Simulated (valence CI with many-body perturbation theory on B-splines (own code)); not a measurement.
Values are calculated unless marked as measured or tabulated.
# Sensitivity of CI+MBPT for Rn21+

Method: valence CI with perturbative core correlation (CI+MBPT): five valence electrons over a frozen Dirac-Fock core [Kr] 4d10 4f14, a basis of 6 s, 6 p, 5 d, 3 f, 1 g functions for each j, with the one-electron correlation potential Σ1, the two-electron term Σ2, the three-electron term Σ3, Breit, model QED; selected CI, second order for the rest, scaled by the run's own slope (own B-spline code, finite nucleus).

No measured levels were compared; by estimate levels hold to about 250 cm⁻¹ or 0.2 % of their energy and the worst to 1 %, as in measured heavy ions of charge 2 to 7; those with d or f electrons hold less well. The list stops below the first excitations out of the core.

The reference run has the lowest level (5s^2 5p1/2^2 5p3/2) J=3/2 and an ionisation energy of 559.947 eV. Its largest variational space holds 9999 state functions.

Levels are named by their leading jj configuration (3d3/2^4 stands for four electrons in 3d with j = 3/2), which in mixed levels can hold well under half, so a name can repeat and another be missing.

Changed runs:
A. orbitals per symmetry with explicit Σ2 and valence Breit (the others get mean screening factors) 5 → 2
B. highest l with Σ1, explicit Σ2 and valence Breit (higher l get mean screening factors) 3 → 2
C. box radius (bohr) 6.7876 → 4.22
D. closed core [Kr] 4d10 4f14 → [Kr] 4d10 4f14 5s1 (bad on purpose)

Excitation energies of the reference run in cm⁻¹, and shifts in cm⁻¹:

```tsv
Level	Reference	A	B	C
(5s^2 5p1/2 5p3/2^2) J=3/2	309824	+58	-0.3	+1.2
(5s^2 5p1/2 5p3/2^2) J=5/2	333005	+84	+16	+1.2
(5s^2 5p1/2 5p3/2^2) J=1/2	362298	+129	+14	+1.0
(5s^2 5p3/2^3) J=3/2	676699	+185	+13	+2.3
(5s^2 5p1/2^2 5d3/2) J=3/2	677987	+104	+190	+2.6
Ionisation energy (eV)	559.947	+0.052	-0.005	+0.00097
```

Run D: It gave no result: the perturbation theory needs a core of closed shells. The program said: "the core must hold closed shells only".

Run times: 4 of the runs behind this needed 43 to 54 s of wall time each, on one thread of Intel Xeon 6975P-C (Granite Rapids). The hosts were shared with other jobs, which can slow a run.
